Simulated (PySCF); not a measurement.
# ¹⁹F chemical shifts

Gas phase, non-relativistic, one computed conformer, one averaged value for each set of equivalent atoms. GFN2-xTB geometry; shielding tensors at PBE0/pcSseg-1 (GIAO); PySCF.

Shieldings were converted by a linear fit to measured shifts: ¹⁹F: δ = 146.13 − 0.903σ +14.6 on sp3 carbon (rms 6.0 ppm, 223 shifts, 7.0 ppm with the 5 outliers that the fit left out vs CFCl3, solution or neat liquid). Occasional misses reach two or three times the rms, and more in compound classes unlike the fitted ones.

(1) Give the ¹⁹F shifts of `CP([SiH3])C(F)(F)F`, `C[Si@H]1C[C@@H](F)C1`.

(2) Match the shifts 4.2, -61.3, -139.4, -209.4 ppm to `FC(F)(F)c1cccc2snnc12`, `C[C@@H]1[SiH2]C[C@H]1F`, `C=C[C@@H]1C[C@@]1(C=C)C(=O)F`, `CC[C@@H]1CC[SiH2][C@H](F)C1`.

Results:

(1) 
```
            compound                   environment  δ (ppm)
  CP([SiH3])C(F)(F)F  fluorine of a CF3 group (×3)    -55.5
C[Si@H]1C[C@@H](F)C1     fluorine on an sp3 carbon   -136.6
```

(2) 4.2: C=C[C@@H]1C[C@@]1(C=C)C(=O)F (fluorine bonded to C); -61.3: FC(F)(F)c1cccc2snnc12 (fluorine of a CF3 group); -139.4: C[C@@H]1[SiH2]C[C@H]1F (fluorine on an sp3 carbon); -209.4: CC[C@@H]1CC[SiH2][C@H](F)C1 (fluorine on an sp3 carbon).

Cost: 6 timed runs behind this (PBE0/pcSseg-1 NMR shielding; inputs of 13 to 24 atoms) needed 19 s to 1.8 min of wall time each (median 53 s), on one thread of various Arm Neoverse and Intel Xeon processors (where recorded). Some hosts were shared with other jobs.
